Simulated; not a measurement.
A set of 12 reactions (ligand exchange), with CCSD(T)/CBS values in kJ/mol:

```tsv
reaction	ΔE
`[SiH3][SiH2][O][GeH3]` + `OCBCl` → `ClBC[O][GeH3]` + `O[SiH2][SiH3]`	24.0
`C[Si]1(Br)CO1` + H₂Se → `C[Si]1([SeH])CO1` + HBr	30.1
`[CH3][Zn][BH]F` + `CCO` → `CCOBF` + `[CH3][ZnH]`	-186.0
`N[CH2][Al]([OH])[GaH2]` + H₂S → `N[CH2][Al]([OH])[SH]` + `[GaH3]`	-94.0
`CC(O)SP` + `O[SiH2]O` → `O[SiH2]OP` + `CC(O)S`	39.8
`[SiH3][SiH]1C[SiH2]O1` + `B[SiH2]CS` → `B[SiH2]CS[SiH3]` + `C1[SiH2]O[SiH2]1`	-57.9
`C=[N][Ga]([Cl])[Cl]` + NH₃ → `[NH2][Ga]([Cl])[Cl]` + `C=N`	-31.0
`C[S][Zr]([F])([F])[F]` + CH₃NH₂ → `C[NH][Zr]([F])([F])[F]` + CH₃SH	19.2
`C[Si]1(Br)CO1` + H₂S → `C[Si]1(S)CO1` + HBr	34.2
`CB[Si](Cl)(Cl)Cl` + `OB(O)O` → `OB(O)O[Si](Cl)(Cl)Cl` + `BC`	-111.2
`C=[C](C)[GeH3]` + `CCO` → `CC[O][GeH3]` + `C=CC`	-35.0
`[F][Ti]([Cl])([Cl])[SeH]` + HBr → `[F][Ti]([Cl])([Cl])[Br]` + H₂Se	-44.7
```

Program: an electronic-structure code. Geometries: PBE0-D4/def2-TZVP. ΔE: electronic, gas phase. CCSD(T)/CBS adds triple-zeta CCSD(T) − MP2 to the extrapolated MP2 energy (def2 sets, frozen cores). This one scheme is used for every species. Functionals use def2-TZVPP. B3LYP here is the variant with VWN-RPA as its local correlation; programs differ in this. def2 core potentials past Kr. For Br, Ga, Ge, Se, Ti, Zr outer-core shells are correlated without core-valence functions, which leaves a few kJ/mol of doubt a bond. Scalar relativity is left out up to krypton. One conformer a species, not always the lowest. Close contacts that the SMILES don't draw, and that count in the energies: H···Zr 2.64 Å in `C[S][Zr]([F])([F])[F]`.

Q: Give the mean, mean absolute and largest difference (level minus CCSD(T)/CBS, kJ/mol) for: PBE-D4, r2SCAN-D4, ωB97M-V, B2PLYP, PBE, B3LYP, HF/def2-TZVPP, CCSD/def2-TZVPP, CCSD(T)/def2-TZVPP, HF/def2-QZVPP, MP2/def2-QZVPP, SCS-MP2/def2-QZVPP, MP2/CBS(def2), CCSD/CBS(def2). (An estimate is asked.)

A: the program gave:
```json
{"level": "PBE-D4", "mean": "5.9", "mean absolute": "7.3", "largest": "23.8"}
{"level": "r2SCAN-D4", "mean": "0.1", "mean absolute": "4.1", "largest": "-7.6"}
{"level": "ωB97M-V", "mean": "-1.8", "mean absolute": "2.6", "largest": "-5.1"}
{"level": "B2PLYP", "mean": "-1.9", "mean absolute": "2.9", "largest": "-8.2"}
{"level": "PBE", "mean": "5.8", "mean absolute": "7.2", "largest": "26.5"}
{"level": "B3LYP", "mean": "-0.9", "mean absolute": "4.1", "largest": "-9.5"}
{"level": "HF/def2-TZVPP", "mean": "-8.7", "mean absolute": "11.3", "largest": "-21.9"}
{"level": "CCSD/def2-TZVPP", "mean": "-2.1", "mean absolute": "2.8", "largest": "-7.8"}
{"level": "CCSD(T)/def2-TZVPP", "mean": "-0.9", "mean absolute": "1.7", "largest": "-5.0"}
{"level": "HF/def2-QZVPP", "mean": "-9.3", "mean absolute": "12.1", "largest": "-24.6"}
{"level": "MP2/def2-QZVPP", "mean": "-1.7", "mean absolute": "3.4", "largest": "-9.1"}
{"level": "SCS-MP2/def2-QZVPP", "mean": "-3.2", "mean absolute": "3.6", "largest": "-7.9"}
{"level": "MP2/CBS(def2)", "mean": "-1.1", "mean absolute": "3.5", "largest": "-9.6"}
{"level": "CCSD/CBS(def2)", "mean": "-1.2", "mean absolute": "1.8", "largest": "-4.5"}
```

The largest T1 diagnostic in the set is 0.024, for `[F][Ti]([Cl])([Cl])[SeH]` (customary mark 0.02).

CCSD(T)/CBS is a level of theory with its own doubt, and the functionals carry their triple-zeta basis error, so these figures describe this set and don't rank the functionals.

Wall-clock times of runs on species here (2 to 14 atoms): PBE-D4/def2-TZVPP single point (42 runs), 0.2 to 14 s each on 2 to 4 threads, plus one NVIDIA H100 GPU for one of the runs; r2SCAN-D4/def2-TZVPP single point (42 runs), 0.45 to 18 s each on 2 to 4 threads, plus one NVIDIA H100 GPU for one of the runs; wB97M-V/def2-TZVPP single point (42 runs), 0.7 to 37 s each on 2 to 4 threads, plus one NVIDIA H100 GPU for one of the runs; CCSD(T)/def2-QZVPP single point (9 runs), 6.5 to 29 s each on 2 to 4 threads, plus one NVIDIA H100 GPU for 2 of the runs; PBE0-D4/def2-TZVP relaxation (42 runs), 0.6 s to 2.5 min each on 2 to 4 threads, plus one NVIDIA H100 GPU for one of the runs; PBE0-D4/def2-TZVP vibrational analysis (37 runs), 2.9 s to 3.9 min each on 2 to 4 threads. They ran on various AMD EPYC, Arm Neoverse and Intel Xeon processors (where recorded). Some hosts and some GPUs were shared, and the program was a development build.
